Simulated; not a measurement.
`[CH3][Al]([SiH3])[Cl]` + HBr → `[CH3][Al]([Cl])[Br]` + SiH₄  (cleavage of the Al–Si bond)

Computed with an electronic-structure code on PBE0-D4/def2-TZVP structures; ΔE is electronic, products minus reactants. CCSD(T)/CBS adds triple-zeta CCSD(T) − MP2 to the extrapolated MP2 energy (def2 sets, frozen cores). This one scheme is used for every species. Functionals use def2-TZVPP. For Br outer-core shells are correlated without core-valence functions, which leaves a few kJ/mol of doubt a bond. Scalar relativity is left out up to krypton.

CCSD(T)/CBS gives -162.8 kJ/mol.

(1) Another level gave -156.9 kJ/mol. Which?
A. PBE0-D4/def2-TZVPP
B. r2SCAN0-D4/def2-TZVPP
C. B97M-V/def2-TZVPP
D. revPBE-D4/def2-TZVPP

Largest T1 diagnostic among the species: 0.011.

Answers

(1) C. B97M-V -156.9, revPBE-D4 -143.6, PBE0-D4 -150.4, r2SCAN0-D4 -163.5 kJ/mol.

From r2SCAN to r2SCAN0 (25 % exact exchange), in def2-TZVPP and without D4, ΔE moves by −3.3 kJ/mol. In def2-TZVPP, CCSD(T) changes the Hartree–Fock value by +21.6 kJ/mol (the triples alone add +1.9 kJ/mol) and MP2 changes it by +9.2 kJ/mol. Leaving LDA and LC-ωPBE aside and taking each functional with its dispersion term where it has one, the values, not all of them listed here, spread over 26.1 kJ/mol, from BHLYP-D4 to PBE-D4.

CCSD(T)/CBS has its own doubt, a few kJ/mol and more with outer-core shells, so smaller differences from it don't rank the levels.

Wall-clock times of runs on species here (2 to 10 atoms): LC-wPBE/def2-TZVPP single point, 0.55 s; BHLYP-D4/def2-TZVPP single point (4 runs), 0.4 to 6.5 s each; B97M-V/def2-TZVPP single point (4 runs), 1.4 to 17 s each; PBE0-D4/def2-TZVP vibrational analysis (4 runs), 3.5 s to 3.4 min each. They ran on 2 threads of AMD EPYC 7R13 (where recorded). Some hosts were shared, so the times are rough. The program was a development build.
